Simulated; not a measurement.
The gradient vanishes at this geometry of SiF2(CH3)2 (point group Cs).

```xyz
11

Si    -0.4895     0.0000    -0.4294
C     -0.7956     0.0000     1.4024
H     -1.8739     0.0000     1.6159
H     -0.3527    -0.8902     1.8726
H     -0.3527     0.8902     1.8726
C      1.2979     0.0000    -0.9620
H      1.9750     0.0000    -0.0959
H      1.5217    -0.8896    -1.5675
H      1.5217     0.8896    -1.5675
F     -1.2260     1.2879    -1.0707
F     -1.2260    -1.2879    -1.0707
```
Charge 0, spin multiplicity 1.

Task: Is this stationary point a minimum or a saddle point for PBE/def2-TZVP, restricted as run? Give the evidence from the Hessian.

Result: First-order saddle, 132i cm⁻¹. Harmonic wavenumbers (cm⁻¹): 132i, 145, 192, 207, 249, 311 (the lowest ones). The lowest imaginary mode moves mainly H8, H9, H7. Stepping along it and relaxing lowers the energy by 1.04 kcal/mol: the bonds are kept, in a shape that is tetrahedral (that point against this one: another conformation, C–Si–C–H torsions 60/180° against 0/60/120/180°), and the point group is then C2v (minimum).
